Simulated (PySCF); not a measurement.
A series of related molecules.

All values: CAM-B3LYP/def2-SVPD (PySCF) at PBE0-D3(BJ)/def2-SVP geometries, gas phase, one conformer each. Core orbitals are frozen in the response; Δα² is half the sum of the squared differences of the principal polarisabilities.

Question: Rank by HOMO energy, highest first.
A. `OC1=CC=CC=C1B(F)F`
B. `FB(F)C1=CC=CC=C1Cl`
C. `Nc1ccccc1B(F)F`

Answer: C (-7.35 eV), A (-8.14 eV), B (-8.70 eV).

Question: Rank by dipole moment, lowest first.
A. `c1(ccccc1Cl)B(F)F`
B. `Nc1ccccc1B(F)F`
C. `[OH:1][c:2]1[cH:3][cH:4][cH:5][cH:6][c:7]1[B:8]([F:9])[F:10]` with H–O1–C2–C3 -179°
D. `BC1=CC=CC=C1B(F)F`

Answer: C (1.45 D), D (2.19 D), B (2.67 D), A (3.22 D).

All values together:

```csv
SMILES,formula,μ (D),HOMO (eV),LUMO (eV),α (Å³),Δα (Å³),electrons,α per electron (Å³),ΔSCF removal energy (eV)
Bc1ccccc1B(F)F,C6H6B2F2,2.19,-8.60,-0.60,14.10,7.94,70,0.201,9.26
FB(F)c1ccccc1Cl,C6H4BClF2,3.22,-8.70,-0.77,14.03,8.65,80,0.175,9.41
Nc1ccccc1B(F)F,C6H6BF2N,2.67,-7.35,-0.23,13.71,8.65,72,0.190,8.03
Oc1ccccc1B(F)F,C6H5BF2O,1.45,-8.14,-0.57,12.79,8.03,72,0.178,8.86
```

Conformers: `[OH:1][c:2]1[cH:3][cH:4][cH:5][cH:6][c:7]1[B:8]([F:9])[F:10]` with H–O1–C2–C3 -179°.

Cost: 4 timed runs behind this (TDDFT CAM-B3LYP/def2-SVPD; inputs of 14 to 16 atoms) needed 3 to 5.9 min of wall time each, on one thread of Arm Neoverse V2. The hosts were shared with other jobs, which can slow a run.
